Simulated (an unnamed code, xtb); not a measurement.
**Two structures of AgH2OSn**

Structure X is `[OH][SnH][Ag]`, a doublet and structure Y is a doublet given by its coordinates. Both are isolated molecules in the gas phase, relaxed with B3LYP-D3(BJ)/def2-SVP; the shapes shown needn't be the lowest conformers.

X (Å):

| atom | x (Å) | y (Å) | z (Å) |
| --- | --- | --- | --- |
| Ag | -3.5835 | -3.1448 | -1.3403 |
| O | -0.4750 | -1.0710 | -0.8896 |
| Sn | -2.2838 | -0.7965 | -1.7521 |
| H | -0.2466 | -0.3545 | -0.2801 |
| H | -2.8849 | 0.5674 | -0.7744 |

Y (Å):

```xyz
5

Ag   -2.8394   -1.8220   -2.4874
O    -0.9212   -0.9042   -1.3048
Sn   -2.3961   -1.0098    0.2265
H    -0.3141   -1.6563   -1.2218
H    -3.0375    0.5858   -0.2774
```

Close contacts (Å): Ag1–O2 2.43, Ag1–Sn3 2.87, O2–Sn3 2.13, O2–H4 0.97, Sn3–H5 1.79.

Estimate E(Y) − E(X) at the level CCSD(T)/def2-SVP + ΔMP2/def2-TZVPP.

Calculated at CCSD(T)/def2-SVP + ΔMP2/def2-TZVPP: E(Y) − E(X) = +0.273 eV, so structure X lies lower.

How the difference moves with the method:

```json
{"level": "B3LYP-D3(BJ)/def2-SVP", "geometry": "B3LYP-D3(BJ)/def2-SVP", "E(Y) − E(X) (eV)": "+0.143", "departure from the last row (eV)": "−0.130", "job, with rough time for the two": "optimisation, 7.9 min"}
{"level": "HF/def2-SVP", "geometry": "B3LYP-D3(BJ)/def2-SVP", "E(Y) − E(X) (eV)": "+0.205", "departure from the last row (eV)": "−0.068", "job, with rough time for the two": "part of the CCSD(T) run"}
{"level": "MP2/def2-SVP", "geometry": "B3LYP-D3(BJ)/def2-SVP", "E(Y) − E(X) (eV)": "+0.228", "departure from the last row (eV)": "−0.045", "job, with rough time for the two": "part of the CCSD(T) run"}
{"level": "CCSD(T)/def2-SVP", "geometry": "B3LYP-D3(BJ)/def2-SVP", "E(Y) − E(X) (eV)": "+0.139", "departure from the last row (eV)": "−0.134", "job, with rough time for the two": "single point"}
{"level": "CCSD(T)/def2-SVP + ΔMP2/def2-TZVPP", "geometry": "B3LYP-D3(BJ)/def2-SVP", "E(Y) − E(X) (eV)": "+0.273", "departure from the last row (eV)": "", "job, with rough time for the two": "single point, 5.9 min"}
```

The levels shown agree on the order. The largest departure from CCSD(T)/def2-SVP + ΔMP2/def2-TZVPP is that of CCSD(T)/def2-SVP, 0.134 eV. Levels run at GFN2-xTB geometries aren't shown. The last row adds to CCSD(T) the change of the MP2 difference between the two basis sets, here +0.134 eV, a large step that makes the value less sure.

With harmonic frequencies from B3LYP-D3(BJ)/def2-SVP (ideal gas, rigid rotor, one conformer each, 298.15 K, 1 atm): the zero-point term adds +0.002 eV; ΔH is +0.273 and ΔG +0.283 eV.

Open shells are spin-unrestricted. The correlated steps freeze 5 core orbitals; the filled d shell of Sn is correlated; the last core shell of Ag is correlated, in a basis made for valence electrons. Atoms past krypton carry core potentials in the def2 sets and no spin–orbit term is included. Run with the unnamed code; the last row on 1 thread of AMD EPYC (Zen 3) on a shared host.

Cost: 12 timed runs behind this (inputs of 5 atoms) took 0.78 s to 5.3 min of wall time each (median 85 s), on one thread of AMD EPYC (Zen 3). The machines were shared, and the unnamed code was a development build.
